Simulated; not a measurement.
Problem. All-electron atom: the curium ion Cm3+ in [Rn] 5f7 (the NIST ground configuration). Method: Dirac Kohn-Sham, LDA (Slater exchange, VWN5 correlation), spin-unpolarised, spherical densities, finite nucleus; open shells fill j = l - 1/2 first; Fermi nuclear charge, rms radius 5.8153 fm; computed with a radial shooting solver on a logarithmic mesh with Libxc functionals. Some entries of the table are withheld. Estimate them.

orbital,occ.,eigenvalue (hartree),<r^2> (bohr^2),r(max) (bohr)
1s1/2,2,-4714.667,0.0002322,0.007518
2s1/2,2,-895.9554,0.003394,0.04549
2p1/2,2,-866.6268,0.002311,0.03202
2p3/2,4,-692.6509,0.003470,0.04149
3s1/2,2,(1),0.02199,0.1287
3p1/2,2,(2),0.01963,0.1187
3p3/2,4,(3),0.02570,0.1374
3d3/2,4,-153.9412,0.01917,(4)
3d5/2,6,-145.9146,0.02077,(5)
4s1/2,2,-60.73817,0.1010,0.2857
4p1/2,2,-54.44504,0.1001,0.2810
4p3/2,4,-43.64269,0.1267,0.3169
4d3/2,4,-33.58123,0.1246,0.3039
4d5/2,6,-31.62306,0.1329,0.3140
4f5/2,6,-18.36099,(6),0.2640
4f7/2,8,-17.83218,(7),0.2684
5s1/2,2,-14.51747,0.4216,0.5863
5p1/2,2,-11.97831,0.4527,0.6001
5p3/2,4,-9.27179,0.5741,0.6732
5d3/2,4,-5.53276,0.7089,0.7192
5d5/2,6,-5.12910,0.7600,0.7427
6s1/2,2,(8),2.019,1.235
6p1/2,2,-2.16916,2.488,1.338
6p3/2,4,-1.71998,3.318,1.537
5f5/2,6,(9),1.718,0.9122
5f7/2,1,(10),1.818,0.9305

Solution. 
(1) 3s1/2 eigenvalue (hartree): -229.9815
(2) 3p1/2 eigenvalue (hartree): -216.3134
(3) 3p3/2 eigenvalue (hartree): -175.7865
(4) 3d3/2 r(max) (bohr): 0.1052
(5) 3d5/2 r(max) (bohr): 0.1101
(6) 4f5/2 <r^2> (bohr^2): 0.1233
(7) 4f7/2 <r^2> (bohr^2): 0.1272
(8) 6s1/2 eigenvalue (hartree): -2.92648
(9) 5f5/2 eigenvalue (hartree): -1.14635
(10) 5f7/2 eigenvalue (hartree): -1.09428

Cost: the run behind this took 0.18 s of wall time on one thread (processor not recorded).
